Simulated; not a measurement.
All-electron atom: the xenon ion Xe3+ in [Kr] 4d10 5s1.75 5p3 5d0.25 (fractional occupations, a model configuration). All-electron calculation, Dirac Kohn-Sham, Wu-Cohen GGA, spin-unpolarised, spherical densities, finite nucleus; open shells fill j = l - 1/2 first; Fermi nuclear charge, rms radius 4.7859 fm. Program: a radial shooting solver on a logarithmic mesh with Libxc functionals.

Unscreened Slater integrals over Kohn-Sham orbitals (eV). Large and small components are both included. Empty in this configuration: 5d5/2.

\begin{tabular}{lr}
integral & value \\ \hline
F0(5d3/2,5d3/2) & 9.0057 \\
F2(5d3/2,5d3/2) & 4.8290 \\
F0(5d3/2,5p3/2) & 10.152 \\
F2(5d3/2,5p3/2) & 5.0715 \\
G1(5d3/2,5p3/2) & 5.9249 \\
G3(5d3/2,5p3/2) & 3.7108 \\
F0(5d3/2,5p1/2) & 10.255 \\
G1(5d3/2,5p1/2) & 5.6717 \\
F0(5d3/2,5s1/2) & 10.561 \\
G2(5d3/2,5s1/2) & 3.6853 \\
F0(5d3/2,5d5/2) & 8.9639 \\
F2(5d3/2,5d5/2) & 4.8063 \\
G2(5d3/2,5d5/2) & 4.8052 \\
G4(5d3/2,5d5/2) & 3.2335 \\
F0(5p3/2,5p3/2) & 12.115 \\
F2(5p3/2,5p3/2) & 6.5990 \\
F0(5p3/2,5p1/2) & 12.319 \\
G2(5p3/2,5p1/2) & 6.6776 \\
F0(5p3/2,5s1/2) & 12.944 \\
G1(5p3/2,5s1/2) & 8.6200 \\
F0(5p3/2,5d5/2) & 10.086 \\
F2(5p3/2,5d5/2) & 5.0096 \\
G1(5p3/2,5d5/2) & 5.7985 \\
G3(5p3/2,5d5/2) & 3.6346 \\
F0(5p1/2,5p1/2) & 12.538 \\
F0(5p1/2,5s1/2) & 13.212 \\
G1(5p1/2,5s1/2) & 9.0344 \\
F0(5p1/2,5d5/2) & 10.186 \\
G3(5p1/2,5d5/2) & 3.4778 \\
F0(5s1/2,5s1/2) & 14.045 \\
F0(5s1/2,5d5/2) & 10.485 \\
G2(5s1/2,5d5/2) & 3.5694 \\
F0(5d5/2,5d5/2) & 8.9229 \\
F2(5d5/2,5d5/2) & 4.7851 \\
F4(5d5/2,5d5/2) & 3.2202 \\
\end{tabular}

The run behind this needed 0.14 s of wall time on one thread (processor not recorded).
